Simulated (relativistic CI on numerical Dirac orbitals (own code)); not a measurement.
## Energy levels of Sg81+

These numbers are calculated, not measured: Dirac-Coulomb-Breit CI, KLI orbitals optimised for each configuration, QED by a radiative potential, unscaled Slater integrals (own radial code, finite nucleus).

CI space (outside the closed core [Ne]): 3s²3p⁶3d⁷, 3s²3p⁵3d⁸, 3s²3p⁴3d⁹, 3s3p⁶3d⁸, 3p⁶3d⁹, 3s3p⁵3d⁹, 3s²3p⁶3d⁶4s, 3s²3p⁶3d⁶4p, 3s²3p⁴3d⁸4s, 3s²3p⁶3d⁶4d, 3s²3p⁵3d⁷4s, 3s²3p⁶3d⁶4f, 3s²3p⁴3d⁸4p, 3s²3p⁶3d⁵4s², 3s²3p⁵3d⁷4p, 3s²3p⁶3d⁶5s. Levels of other configurations are missing.

The lowest level is 3s²3p⁶3d⁷ ⁴F9/2, with 51 % of that term; Hund's rules for 3s²3p⁶3d⁷ give ⁴F with J = 9/2, in agreement.

```tsv
No.	Configuration	Term	J	E (eV)	%	Next component (%)	Landé g	jj configuration (%)
1	3s²3p⁶3d⁷	⁴F	9/2	0.00	51	41 ²G	1.183	3d5/2^3 (100)
2	3s²3p⁶3d⁷	²P	3/2	22.40	49	30 ²D	1.182	3d5/2^3 (100)
3	3s²3p⁶3d⁷	²D	5/2	35.81	54	21 ⁴P	1.183	3d5/2^3 (100)
4	3s²3p⁶3d⁷	⁴F	7/2	372.96	80	19 ²G	1.144	3d3/2^3 3d5/2^4 (100)
5	3s²3p⁶3d⁷	⁴F	9/2	380.88	42	38 ²H	1.101	3d3/2^3 3d5/2^4 (100)
6	3s²3p⁶3d⁷	⁴P	3/2	390.27	38	33 ²D	1.037	3d3/2^3 3d5/2^4 (100)
7	3s²3p⁶3d⁷	²H	11/2	393.06	100		1.064	3d3/2^3 3d5/2^4 (100)
8	3s²3p⁶3d⁷	⁴P	5/2	394.14	52	27 ²D	1.343	3d3/2^3 3d5/2^4 (100)
9	3s²3p⁶3d⁷	²P	1/2	394.80	52	48 ⁴P	1.600	3d3/2^3 3d5/2^4 (100)
10	3s²3p⁶3d⁷	²F	7/2	408.10	65	32 ²G	1.038	3d3/2^3 3d5/2^4 (100)
11	3s²3p⁶3d⁷	²F	5/2	413.87	56	32 ²D	1.022	3d3/2^3 3d5/2^4 (100)
12	3s²3p⁶3d⁷	²D	3/2	445.81	89	8 ²P	0.805	3d3/2^3 3d5/2^4 (100)
13	3s²3p⁶3d⁷	⁴F	5/2	755.99	71	25 ²D	1.058	3d3/2^2 3d5/2^5 (100)
14	3s²3p⁶3d⁷	⁴P	3/2	764.13	37	36 ⁴F	1.118	3d3/2^2 3d5/2^5 (100)
15	3s²3p⁶3d⁷	²H	9/2	767.54	55	38 ²G	0.990	3d3/2^2 3d5/2^5 (100)
16	3s²3p⁶3d⁷	²G	7/2	771.74	49	34 ²F	1.008	3d3/2^2 3d5/2^5 (100)
17	3s²3p⁶3d⁷	⁴P	1/2	772.52	52	48 ²P	1.689	3d3/2^2 3d5/2^5 (100)
18	3s²3p⁶3d⁷	²D	5/2	814.67	62	24 ²F	1.149	3d3/2^2 3d5/2^5 (100)
19	3s²3p⁵3d⁸	⁴G°	11/2	932.09	84	16 ²H°	1.218	3p3/2^3 3d5/2^4 (100)
20	3s²3p⁵3d⁸	²D°	5/2	951.78	55	18 ²F°	1.188	3p3/2^3 3d5/2^4 (100)
21	3s²3p⁵3d⁸	²F°	7/2	954.01	52	40 ⁴D°	1.214	3p3/2^3 3d5/2^4 (100)
22	3s²3p⁵3d⁸	⁴F°	9/2	961.61	56	38 ²G°	1.199	3p3/2^3 3d5/2^4 (100)
23	3s²3p⁵3d⁸	²P°	1/2	983.17	57	27 ²S°	1.101	3p3/2^3 3d5/2^4 (100)
24	3s²3p⁵3d⁸	²F°	7/2	1004.75	45	39 ⁴D°	1.207	3p3/2^3 3d5/2^4 (99)
25	3s²3p⁵3d⁸	²P°	3/2	1008.04	61	13 ⁴D°	1.253	3p3/2^3 3d5/2^4 (100)
26	3s²3p⁵3d⁸	²D°	5/2	1009.45	58	17 ²F°	1.152	3p3/2^3 3d5/2^4 (100)
27	3s²3p⁵3d⁸	²P°	3/2	1025.08	46	28 ²D°	1.252	3p3/2^3 3d5/2^4 (99)
28	3s²3p⁶3d⁷	²D	3/2	1149.93	48	31 ⁴F	0.788	3d3/2 3d5/2^6 (100)
29	3s²3p⁵3d⁸	⁴G°	9/2	1316.16	63	23 ²G°	1.143	3p3/2^3 3d3/2^3 3d5/2^5 (100)
30	3s²3p⁵3d⁸	⁴F°	7/2	1325.25	33	29 ⁴D°	1.201	3p3/2^3 3d3/2^3 3d5/2^5 (100)
31	3s²3p⁵3d⁸	⁴P°	5/2	1344.54	42	23 ²F°	1.262	3p3/2^3 3d3/2^3 3d5/2^5 (100)
32	3s²3p⁵3d⁸	²D°	3/2	1345.40	44	40 ⁴D°	1.022	3p3/2^3 3d3/2^3 3d5/2^5 (100)
33	3s²3p⁵3d⁸	²H°	11/2	1345.75	84	16 ⁴G°	1.092	3p3/2^3 3d3/2^3 3d5/2^5 (100)
34	3s²3p⁵3d⁸	⁴D°	5/2	1345.95	50	25 ²F°	1.188	3p3/2^3 3d3/2^3 3d5/2^5 (100)
35	3s²3p⁵3d⁸	²S°	1/2	1347.00	37	23 ⁴P°	1.453	3p3/2^3 3d3/2^3 3d5/2^5 (100)
36	3s²3p⁵3d⁸	²G°	7/2	1354.48	47	36 ²F°	1.038	3p3/2^3 3d3/2^3 3d5/2^5 (100)
37	3s²3p⁵3d⁸	²D°	5/2	1370.55	36	33 ⁴D°	1.161	3p3/2^3 3d3/2^3 3d5/2^5 (99)
38	3s²3p⁵3d⁸	²G°	7/2	1374.30	37	25 ⁴F°	1.095	3p3/2^3 3d3/2^3 3d5/2^5 (99)
39	3s²3p⁵3d⁸	⁴S°	3/2	1378.97	39	26 ²P°	1.432	3p3/2^3 3d3/2^3 3d5/2^5 (100)
40	3s²3p⁵3d⁸	²G°	9/2	1379.22	66	19 ²H°	1.068	3p3/2^3 3d3/2^3 3d5/2^5 (100)
41	3s²3p⁵3d⁸	²D°	3/2	1394.94	55	17 ⁴P°	0.985	3p3/2^3 3d3/2^3 3d5/2^5 (99)
42	3s²3p⁵3d⁸	²F°	5/2	1400.75	74	18 ²D°	0.921	3p3/2^3 3d3/2^3 3d5/2^5 (100)
43	3s²3p⁵3d⁸	²P°	1/2	1404.35	67	24 ⁴D°	0.641	3p3/2^3 3d3/2^3 3d5/2^5 (100)
44	3s²3p⁵3d⁸	⁴D°	3/2	1722.53	29	27 ⁴F°	0.918	3p3/2^3 3d3/2^2 3d5/2^6 (100)
45	3s²3p⁵3d⁸	²G°	7/2	1734.16	37	29 ²F°	0.993	3p3/2^3 3d3/2^2 3d5/2^6 (99)
```

Energies count from the lowest computed level; ° marks odd parity. Filled j subshells are mostly left out of the jj labels.

The mean weight of the leading LS term, summed over parents, in these 45 levels is 55 %, and that of the leading jj configuration (from the same eigenvectors) 100 %, so jj coupling describes them better and the LS labels are nominal.

At this charge energies of transitions that change n are usually good to better than 1 %, and those within a shell (Δn = 0) to a few per cent.

LS names give the leading component of a level, which can be under half, so a name can repeat, a term be missing and a line seem to break the LS rules.

Run time: the calculation behind this took 3.1 s of wall time on one thread (processor not recorded).
